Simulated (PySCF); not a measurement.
Point-charge models of `CCCC(=C=O)CF` against its computed dipole.

Coordinates (GFN2-xTB, Å) and charges (e) from the PBE0/pcSseg-1 density (PySCF):

| atom | x | y | z | Mulliken | IAO | Hirshfeld | ESP-fitted |
| --- | --- | --- | --- | --- | --- | --- | --- |
| C1 | -2.457 | -0.239 | -0.490 | -0.2635 | -0.4185 | -0.1155 | -0.4138 |
| C2 | -0.988 | 0.112 | -0.688 | -0.2716 | -0.2448 | -0.0677 | +0.2659 |
| C3 | -0.214 | 0.015 | 0.629 | -0.1187 | -0.2372 | -0.0586 | +0.0236 |
| C4 | 1.246 | 0.386 | 0.456 | -0.5646 | -0.2322 | -0.0731 | -0.7084 |
| C5 | 1.679 | 1.554 | 0.824 | +0.4560 | +0.4401 | +0.1986 | +0.7606 |
| O6 | 2.037 | 2.618 | 1.128 | -0.2693 | -0.2874 | -0.1537 | -0.3875 |
| C7 | 2.189 | -0.657 | -0.067 | +0.3132 | +0.0503 | +0.0264 | -0.0350 |
| F8 | 2.511 | -1.566 | 0.923 | -0.3405 | -0.3340 | -0.1349 | -0.1827 |
| H9 | -2.560 | -1.253 | -0.108 | +0.1105 | +0.1378 | +0.0405 | +0.0814 |
| H10 | -2.920 | 0.444 | 0.219 | +0.1107 | +0.1375 | +0.0405 | +0.0963 |
| H11 | -2.995 | -0.171 | -1.433 | +0.1196 | +0.1447 | +0.0430 | +0.1028 |
| H12 | -0.550 | -0.565 | -1.425 | +0.1216 | +0.1275 | +0.0356 | -0.0093 |
| H13 | -0.903 | 1.127 | -1.080 | +0.1224 | +0.1341 | +0.0340 | -0.0406 |
| H14 | -0.674 | 0.676 | 1.365 | +0.1234 | +0.1421 | +0.0434 | +0.0530 |
| H15 | -0.263 | -1.007 | 1.014 | +0.1387 | +0.1474 | +0.0446 | +0.1029 |
| H16 | 1.721 | -1.238 | -0.868 | +0.1041 | +0.1447 | +0.0487 | +0.1462 |
| H17 | 3.133 | -0.224 | -0.409 | +0.1080 | +0.1479 | +0.0483 | +0.1444 |

**Question.** Form Σ q r in debye for every column and set it beside the full dipole.

**Answer.** The full density gives (-1.45, -0.26, -1.67) D, 2.22 D in size; dipole vectors point from the negative to the positive end.

```json
{"scheme": "Mulliken", "μx": "-2.20", "μy": "-0.51", "μz": "-2.74", "size (D)": "3.55", "share of the full size (%)": "160", "angle to the full dipole (°)": "3"}
{"scheme": "IAO", "μx": "-1.65", "μy": "0.38", "μz": "-2.48", "size (D)": "3.00", "share of the full size (%)": "135", "angle to the full dipole (°)": "16"}
{"scheme": "Hirshfeld", "μx": "-0.94", "μy": "-0.08", "μz": "-0.99", "size (D)": "1.36", "share of the full size (%)": "61", "angle to the full dipole (°)": "4"}
{"scheme": "ESP-fitted", "μx": "-1.42", "μy": "-0.32", "μz": "-1.69", "size (D)": "2.23", "share of the full size (%)": "100", "angle to the full dipole (°)": "2"}
```

**Question.** Which set comes closest?

**Answer.** Length of the difference vector: ESP-fitted 0.07 D, Hirshfeld 0.87 D, IAO 1.06 D, Mulliken 1.33 D. Closest: ESP-fitted. ESP charges are fitted to the potential around the molecule, whose slowest-falling term is the dipole's. The schemes that divide the density aren't constrained to reproduce the dipole.

**Question.** What is left for the Hirshfeld atoms' own dipoles?

**Answer.** The shares of the density sum to the whole, so what Σ q r misses lies in dipoles about the nuclei. The atomic dipoles sum to (-1.45, -0.26, -1.67) − (-0.94, -0.08, -0.99) = (-0.51, -0.18, -0.68) D, 0.87 D in size.

**Question.** With the origin at the mean of the coordinates, (0.000, 0.001, -0.001) Å, which are the largest single terms, by size, of the Mulliken dipole along the direction of the full one?

**Answer.** C5 -4.15, F8 +3.50, C4 +3.25, O6 +3.21, C1 -2.53 D; all 17 atoms together +3.55 D. The single terms depend on the origin, their sum doesn't.

**Question.** Give the size of the full dipole in other units.

**Answer.** 2.22 D = 0.874 au = 0.463 e·Å = 7.41 × 10⁻³⁰ C·m.

The structure is a single GFN2-xTB conformer in the gas phase; no vibrational or solvent corrections.

The values belong to the conformer `[CH3:1][CH2:2][CH2:3][C:4](=[C:5]=[O:6])[CH2:7][F:8]`: C1–C2–C3–C4 -179°, C2–C3–C4–C5 102°, C3–C4–C7–F8 -77°.

The PBE0/pcSseg-1 NMR shielding run behind this (17 atoms in its input) needed 25 s (wall time) on one thread (processor not recorded).
